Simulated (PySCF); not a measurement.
# SMILES n1c(B(C)C)nccc1, C6H9BN2

Geometry:
| atom | x (Å) | y (Å) | z (Å) |
| --- | --- | --- | --- |
| C1 | -1.995 | -1.234 | 0.823 |
| B2 | -1.304 | -0.126 | -0.047 |
| C3 | -2.111 | 0.838 | -0.985 |
| C4 | 0.266 | 0.027 | 0.010 |
| N5 | 1.012 | -1.082 | -0.035 |
| C6 | 2.324 | -0.952 | 0.009 |
| C7 | 2.945 | 0.284 | 0.129 |
| C8 | 2.094 | 1.378 | 0.180 |
| N9 | 0.781 | 1.257 | 0.108 |
| H10 | -2.980 | -0.947 | 1.185 |
| H11 | -2.145 | -2.104 | 0.182 |
| H12 | -1.398 | -1.572 | 1.666 |
| H13 | -3.169 | 0.604 | -1.066 |
| H14 | -2.021 | 1.850 | -0.589 |
| H15 | -1.692 | 0.884 | -1.988 |
| H16 | 2.894 | -1.873 | -0.046 |
| H17 | 4.017 | 0.385 | 0.178 |
| H18 | 2.472 | 2.390 | 0.274 |

Method: PySCF, quadratic response LC-wPBE/def2-SVPD first hyperpolarisability, Taylor convention, gas phase. Geometry: GFN2-xTB.

(1) Give the tensor of the static β(0;0,0) in the axes of these coordinates.

Answers

(1) In au, Taylor convention; rows are the first index (the induced dipole):
|  | xx | yy | zz | xy | xz | yz |
| --- | --- | --- | --- | --- | --- | --- |
| x | +57.6 | -6.2 | -12.2 | +1.6 | -0.2 | +11.8 |
| y | +1.6 | -3.9 | +4.9 | -6.2 | +11.8 | +0.4 |
| z | -0.2 | +0.4 | +1.2 | +11.8 | -12.2 | +4.9 |

Norm of βᵢ = ⅓ Σⱼ (βᵢⱼⱼ + βⱼᵢⱼ + βⱼⱼᵢ): 39.3 au, hyper-Rayleigh value 24.0 au.

Time and hardware: the PySCF run behind this (18 atoms in its input) took 80 s of wall time on one thread of Arm Neoverse V1, with a peak memory of 1.1 GiB. The host was shared with other jobs.
